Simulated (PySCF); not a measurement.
**Broadened absorption spectrum of C5H11FSe**

Compound: C5H11FSe.
SMILES: `CC[Se]C[C@@H](C)F`

Computed with TDDFT wB97X-D/def2-SVPD, vertical, gas phase, core orbitals frozen in the response (PySCF 2.14.0, density-fitted response routines). Geometry: PBE0-D3(BJ)/def2-SVP, one conformer, isolated molecule. Relativistic effects, spin–orbit coupling among them, are left out although an element past zinc is present. Torsions of this conformer, `[CH3:1][CH2:2][Se:3][CH2:4][C@@H:5]([CH3:6])[F:7]`: C1–C2–Se3–C4 -176°, C2–Se3–C4–C5 81°, Se3–C4–C5–C6 69°.

Computed states:

```tsv
state	E (eV)	f
S1	4.83	0.0002
S2	5.94	0.023
S3	6.29	0.048
S4	6.72	0.032
S5	7.08	0.026
S6	7.24	0.0091
```

Each state is given a Gaussian of 0.5 eV full width at half maximum, with ε(max) = 2.175×10⁸ f / Δν̃ (Δν̃ the width in cm⁻¹). The width is an assumption, not a result. The curve ends short of the highest state used, and states not computed would add to its high-energy end.

Question: What does the envelope look like, and where are its maxima?

Answer: 
E (eV), ε (L mol⁻¹ cm⁻¹) and a bar:
```
     4.08          0 
     4.12          0 
     4.17          0 
     4.22          0 
     4.26          0 
     4.31          1 
     4.36          1 
     4.40          2 
     4.45          3 
     4.50          4 
     4.54          5 
     4.59          7 
     4.64          9 
     4.68         10 
     4.73         12 
     4.78         13 
     4.82         13 
     4.87         13 
     4.92         12 
     4.96         11 
     5.01          9 
     5.06          7 
     5.10          6 
     5.15          5 
     5.20          6 
     5.24          7 
     5.29         12 
     5.34         23 
     5.38         38 
     5.43         69 #
     5.48        119 #
     5.52        176 ##
     5.57        276 ###
     5.62        410 ####
     5.66        544 #####
     5.71        743 #######
     5.76        971 #########
     5.80       1169 ###########
     5.85       1428 ##############
     5.90       1694 ################
     5.94       1907 ##################
     5.99       2171 #####################
     6.04       2428 #######################
     6.08       2621 #########################
     6.13       2838 ###########################
     6.18       3009 #############################
     6.22       3101 ##############################
     6.27       3148 ##############################
     6.32       3119 ##############################
     6.36       3047 #############################
     6.41       2919 ############################
     6.46       2774 ##########################
     6.50       2667 #########################
     6.55       2559 ########################
     6.60       2489 ########################
     6.64       2457 #######################
```

Maxima: 257 nm (4.83 eV), ε about 13, made up of S1 (100%); 198 nm (6.28 eV), ε about 3100, made up of S2 (11%) and S3 (83%) (ε in L mol⁻¹ cm⁻¹; maxima over ε = 5, shares over 10%).

Question: On this curve, what absorbance would a 10⁻³ mol/L sample give at 193 nm over a 1 cm path?

Answer: 193 nm is 6.424 eV, where ε is about 2900 L mol⁻¹ cm⁻¹, so A = ε c l ≈ 2.9 (Beer–Lambert, with the gas-phase spectrum and the assumed width).

Question: What would ε be at 6.28 eV, the highest of these maxima, with half the width (0.25 eV)?

Answer: About 5220 L mol⁻¹ cm⁻¹ against 3150, a factor of about 1.7; a lone state at its own centre would give exactly 2.

Question: Coming from long wavelengths, where does ε first pass 100 L mol⁻¹ cm⁻¹?

Answer: At about 227 nm (5.46 eV), 0.64 eV above S1.

Run time: the TDDFT wB97X-D/def2-SVPD run behind this (18 atoms in its input) took 3.5 min of wall time on one thread (processor not recorded).
